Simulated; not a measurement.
A set of 12 reactions (ligand exchange), with CCSD(T)/CBS values in kJ/mol:

| reaction | ΔE |
| --- | --- |
| `CBCl` + `BNC` → `BN(C)BC` + HCl | 5.0 |
| `B[C](=C)[AlH][CH3]` + HI → `[CH3][AlH][I]` + `BC=C` | -162.9 |
| `NB(O)CF` + `O[SiH3]` → `NB(O)O[SiH3]` + `CF` | -117.1 |
| `[BH2][GeH2][O][SiH2]F` + `OBS` → `F[SiH2]OBS` + `[BH2][GeH2][OH]` | 19.9 |
| `C=C[SiH2]O` + `N[SiH2][SiH3]` → `O[SiH2]N[SiH2][SiH3]` + `C=C` | -76.9 |
| `B[N](C)[ZnH]` + `CN[SiH2]N` → `BN[SiH2]NC` + `C[NH][ZnH]` | 22.4 |
| `OB(O)O[Si](Cl)(Cl)Cl` + `O[SiH3]` → `[SiH3]O[Si](Cl)(Cl)Cl` + `OB(O)O` | -21.4 |
| `O=C=[N][GeH]([F])[Cl]` + CH₃OH → `C[O][GeH]([F])[Cl]` + `N=C=O` | 8.7 |
| `FC(F)[SiH2][SiH3]` + `C=C=C(N)F` → `C=C=C(F)N[SiH3]` + `FC(F)[SiH3]` | -46.7 |
| `B[SiH2]C(=N)O` + `BO` → `BOB` + `N=C(O)[SiH3]` | -145.6 |
| `C[Si](F)(F)F` + H–F → `F[Si](F)(F)F` + CH₄ | -132.5 |
| `C[O][Ge]([OH])([SiH3])[Cl]` + `C[Si](O)(O)Br` → `C[Si](O)(Br)O[SiH3]` + `C[O][GeH]([OH])[Cl]` | -84.1 |

Gas-phase electronic energies from the program, PBE0-D4/def2-TZVP geometries. CBS: MP2 limit from def2 TZ/QZ plus the TZ coupled-cluster correction, frozen cores. This one scheme is used for every species. Functionals use def2-TZVPP. B3LYP here is the variant with VWN-RPA as its local correlation; programs differ in this. def2 core potentials past Kr. For Br, Ge, I outer-core shells are correlated without core-valence functions, which leaves a few kJ/mol of doubt a bond. Scalar relativity is left out up to krypton. Each species was taken in one conformer, which may not be the lowest.

Q: Give the mean, mean absolute and largest difference (level minus CCSD(T)/CBS, kJ/mol) for: PBE0-D4, B3LYP-D4, B2PLYP, PBE0, HF/def2-TZVPP, MP2/def2-TZVPP, SCS-MP2/def2-TZVPP, CCSD/def2-TZVPP, CCSD(T)/def2-TZVPP, HF/def2-QZVPP, MP2/def2-QZVPP, SCS-MP2/def2-QZVPP, HF/CBS(def2), MP2/CBS(def2). (Best estimate.)

A: The calculation gave: 
```csv
level,mean,mean absolute,largest
PBE0-D4,5.7,5.8,15.7
B3LYP-D4,0.5,2.5,5.8
B2PLYP,-0.6,2.6,7.4
PBE0,6.1,6.3,16.9
HF/def2-TZVPP,-8.1,11.9,-27.6
MP2/def2-TZVPP,-1.7,2.6,-8.8
SCS-MP2/def2-TZVPP,-2.7,3.9,-10.6
CCSD/def2-TZVPP,-0.4,2.0,-5.3
CCSD(T)/def2-TZVPP,0.7,1.5,6.3
HF/def2-QZVPP,-9.1,12.6,-30.8
MP2/def2-QZVPP,-2.4,2.9,-9.6
SCS-MP2/def2-QZVPP,-3.5,4.0,-11.3
HF/CBS(def2),-9.3,12.7,-31.2
MP2/CBS(def2),-2.4,2.7,-9.3
```

The largest T1 diagnostic in the set is 0.018, for `N=C=O` (customary mark 0.02).

CCSD(T)/CBS is a level of theory with its own doubt, and the functionals carry their triple-zeta basis error, so these figures describe this set and don't rank the functionals.

Wall times of runs on species here (2 to 14 atoms): PBE0-D4/def2-TZVPP single point (47 runs), 0.15 to 14 s each on 2 to 4 threads, plus one NVIDIA H100 GPU for 5 of the runs; CCSD(T)/def2-QZVPP single point (12 runs), 0.75 to 87 s each on 2 to 4 threads, plus one NVIDIA H100 GPU for 3 of the runs; MP2/def2-QZVPP single point (33 runs), 3.2 to 43 s each on 2 to 4 threads, plus one NVIDIA H100 GPU for 6 of the runs; PBE0-D4/def2-TZVP vibrational analysis (30 runs), 1.2 s to 4 min each on 2 to 4 threads, plus one NVIDIA H100 GPU for one of the runs. They ran on various AMD EPYC, Arm Neoverse and Intel Xeon processors (where recorded). Some hosts and some GPUs were shared with other jobs. The program was a development build.
